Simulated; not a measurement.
The numbers below are computed, except where a source is named.
Problem. Numerical settings for neutral darmstadtium, [Rn] 5f14 6d9 7s1. Code: a radial shooting solver on a logarithmic mesh with Libxc functionals. Model: Dirac Kohn-Sham, PBE, spin-unpolarised, spherical densities, finite nucleus; open shells are shared between the two j in proportion to 2j + 1; Fermi nuclear charge, rms radius 6.05 fm (estimated from 0.836 A^(1/3) + 0.57 fm). The defaults (mesh step 0.008 in ln r, mesh end at 40 bohr or more with all orbitals vanishing there, Anderson mixing 0.5 over 9 steps, residual threshold near 1e-9 with the energy settled to 1e-9 hartree or 1e-11 of itself, here a cap of 60 iterations) give E = -45061.909 hartree and 6d5/2 at -4.894 eV in 15 iterations. Run on one thread of a shared host, so times are rough (Arm Neoverse V1): 0.23 s of CPU time, 0.23 s wall, 15 iterations on 2440 mesh points. One setting is changed at a time: mesh step in ln r 0.003; mesh step in ln r 0.12; mesh step in ln r 0.08; mesh end (bohr) 20; mesh end (bohr) 1; residual threshold 0.1; residual threshold 0.001; mixing 1.5; linear mixing, mixing 1; linear mixing, mixing 0.8; mixing history 3; iteration cap 2. Which runs fail to converge, and which converge to a wrong energy?

Solution. Not converged within the cap: mesh step in ln r 0.12; mesh step in ln r 0.08; linear mixing, mixing 1; linear mixing, mixing 0.8; iteration cap 2. Settled on a wrong energy, with an occupied level pushed above zero by the early mesh end: mesh end (bohr) 1 (+505 hartree). Apart from these: no run marked as converged misses the energy by more than 1 mhartree.
